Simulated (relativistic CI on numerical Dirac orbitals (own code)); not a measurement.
## Calculated levels, Np⁹¹⁺

Computed by Dirac-Coulomb-Breit CI, KLI orbitals optimised for each configuration, model QED (radiative potential, 1s self-energy scaled to tabulated hydrogen-like ionisation energies), unscaled Slater integrals (own radial code, finite nucleus).

Configuration list: 1s², 1s2s, 1s2p, 1s3s, 1s3p, 1s3d, 1s4s, 1s4p, 1s4d, 1s4f, 1s5s, 1s5p, 1s5d, 1s5f, 1s5g, 1s6s, 1s6p, 1s6d, 2s². Levels of other configurations are missing.

| No. | Configuration | Term | J | E (eV) | % | Landé g |
| --- | --- | --- | --- | --- | --- | --- |
| 1 | 1s² | ¹S | 0 | 0 | 100 |  |
| 2 | 1s2s | ³S | 1 | 98464 | 100 | 1.781 |
| 3 | 1s2p | ³P° | 1 | 98611 | 67 | 1.114 |
| 4 | 1s2p | ³P° | 0 | 98727 | 100 |  |
| 5 | 1s2s | ¹S | 0 | 98728 | 100 |  |
| 6 | 1s2p | ³P° | 2 | 103221 | 100 | 1.367 |
| 7 | 1s2p | ¹P° | 1 | 103286 | 67 | 1.177 |
| 8 | 1s3s | ³S | 1 | 118174 | 100 | 1.807 |
| 9 | 1s3p | ³P° | 1 | 118211 | 67 | 1.140 |
| 10 | 1s3p | ³P° | 0 | 118240 | 100 |  |
| 11 | 1s3s | ¹S | 0 | 118244 | 100 |  |
| 12 | 1s3p | ³P° | 2 | 119586 | 100 | 1.392 |
| 13 | 1s3d | ³D | 2 | 119594 | 60 | 0.991 |
| 14 | 1s3d | ³D | 1 | 119603 | 100 | 0.552 |
| 15 | 1s3p | ¹P° | 1 | 119606 | 67 | 1.219 |
| 16 | 1s3d | ³D | 3 | 119943 | 100 | 1.254 |
| 17 | 1s3d | ¹D | 2 | 119949 | 60 | 1.095 |
| 18 | 1s4s | ³S | 1 | 124846 | 100 | 1.815 |
| 19 | 1s4p | ³P° | 1 | 124860 | 67 | 1.148 |
| 20 | 1s4p | ³P° | 0 | 124872 | 100 |  |
| 21 | 1s4s | ¹S | 0 | 124874 | 100 |  |
| 22 | 1s4p | ³P° | 2 | 125433 | 100 | 1.401 |
| 23 | 1s4d | ³D | 2 | 125436 | 60 | 1.000 |
| 24 | 1s4d | ³D | 1 | 125440 | 100 | 0.568 |
| 25 | 1s4p | ¹P° | 1 | 125442 | 67 | 1.234 |
| 26 | 1s4d | ³D | 3 | 125585 | 100 | 1.263 |
| 27 | 1s4f | ³F° | 3 | 125585 | 57 | 0.977 |
| 28 | 1s4f | ³F° | 2 | 125587 | 100 | 0.707 |
| 29 | 1s4d | ¹D | 2 | 125588 | 60 | 1.109 |
| 30 | 1s4f | ³F° | 4 | 125656 | 100 | 1.194 |
| 31 | 1s4f | ¹F° | 3 | 125657 | 57 | 1.064 |
| 32 | 1s5s | ³S | 1 | 127845 | 100 | 1.819 |
| 33 | 1s5p | ³P° | 1 | 127852 | 67 | 1.152 |
| 34 | 1s5p | ³P° | 0 | 127858 | 100 |  |
| 35 | 1s5s | ¹S | 0 | 127859 | 100 |  |
| 36 | 1s5p | ³P° | 2 | 128142 | 100 | 1.406 |
| 37 | 1s5d | ³D | 2 | 128144 | 60 | 1.004 |
| 38 | 1s5d | ³D | 1 | 128146 | 100 | 0.575 |
| 39 | 1s5p | ¹P° | 1 | 128146 | 67 | 1.241 |
| 40 | 1s5d | ³D | 3 | 128220 | 100 | 1.267 |
| 41 | 1s5f | ³F° | 3 | 128220 | 57 | 0.981 |
| 42 | 1s5f | ³F° | 2 | 128221 | 100 | 0.714 |
| 43 | 1s5d | ¹D | 2 | 128221 | 60 | 1.115 |
| 44 | 1s5g | ³G | 4 | 128256 | 55 | 0.976 |
| 45 | 1s5f | ³F° | 4 | 128256 | 100 | 1.198 |

Energies count from the lowest computed level; ° marks odd parity.

The mean weight of the leading LS term, summed over parents, in these 45 levels is 85 %, and that of the leading jj configuration (from the same eigenvectors) 100 %, so the LS labels are nominal.

At this charge energies of transitions that change n are usually good to better than 1 %, and those within a shell (Δn = 0) to a few per cent.

LS names give the leading component of a level, which can be under half, so a name can repeat, a term be missing and a line seem to break the LS rules.

Timing: a run of the calculation behind this took 1.4 s of wall time on one thread (processor not recorded).
